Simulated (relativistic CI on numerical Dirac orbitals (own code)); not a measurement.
# What each ingredient does to the levels of Po⁴²⁺

Base calculation: Dirac-Coulomb-Breit CI, orbitals from a KLI potential per configuration, model QED, unscaled Slater integrals.

Configurations in the expansion (outside the closed core [Ar] 3d10): 4s2.4p6.4d6, 4s2.4p6.4d5.4f, 4s2.4p5.4d7, 4s2.4p4.4d8, 4s.4p6.4d7, 4s.4p6.4d6.4f, 4p6.4d8, 4s.4p5.4d8, 4s2.4p6.4d5.5s, 4s2.4p6.4d5.5d, 4s2.4p4.4d7.5s, 4s2.4p6.4d4.5s2, 4s.4p6.4d6.5s, 4s2.4p6.4d5.6s, 4p6.4d7.5s, 4p6.4d7.5p. Levels of other configurations are missing.

Variants: (1) P86 correlation estimate; (2) configuration mixing switched off; (3) Breit term removed. Shifts of the energy above 4s2.4p6.4d6 3F_4, in cm⁻¹, for the lowest level and the first level of each name with at least 55 % of one term (blank where a level changes its place among those of its configuration and J or its character, or is not in the variant):

```tsv
Level	Base	Δ(1)	Δ(2)	Δ(3)
4s2.4p6.4d6 3F_4	0	0	0	0
4s2.4p6.4d6 5D_3	250967	-2	-2072	+4763
4s2.4p6.4d6 3G_5	294026	-4	-4219	+6311
4s2.4p6.4d6 3H_6	297782	-5	-6207	+7270
4s2.4p6.4d6 3P_1	371030	+2	+4167	+3973
4s2.4p6.4d6 3F_3	381706	+2	+3451	+4802
4s2.4p6.4d6 5D_2	524238	-2	-903	+9462
4s2.4p6.4d6 5D_0	534791	-1	-160	+8964
4s2.4p6.4d6 3H_5	572942	-4	-5045	+11657
4s2.4p6.4d6 1I_6	590600	-6	-6943	+12753
4s2.4p6.4d6 1D_2	741921	+4	+7088	+9529
4s2.4p6.4d6 1S_0	805815	+8	+11817	+8861
4s2.4p5.4d7 5G°_6	1857488	+1658	+9532	+11906
4s2.4p5.4d7 3P°_0	1890521	+1657	+17024	+9690
```

At this charge energies of transitions that change n are usually good to better than 1 %, and those within a shell (Δn = 0) to a few per cent.

Ionisation energy from one configuration of each of the two ions, the ground ones as tabulated or assumed: base 2115.22 eV; P86 correlation estimate 2117.38 eV; Breit term removed 2116.16 eV. The NIST ASD value (theoretical) is 2115 ± 4 eV.

LS names give the leading component of a level, which can be under half, so a name can repeat, a term be missing and a line seem to break the LS rules.

Time and hardware: 4 timed runs behind this took 1.2 to 1.6 s of wall time each, on one thread (processor not recorded).
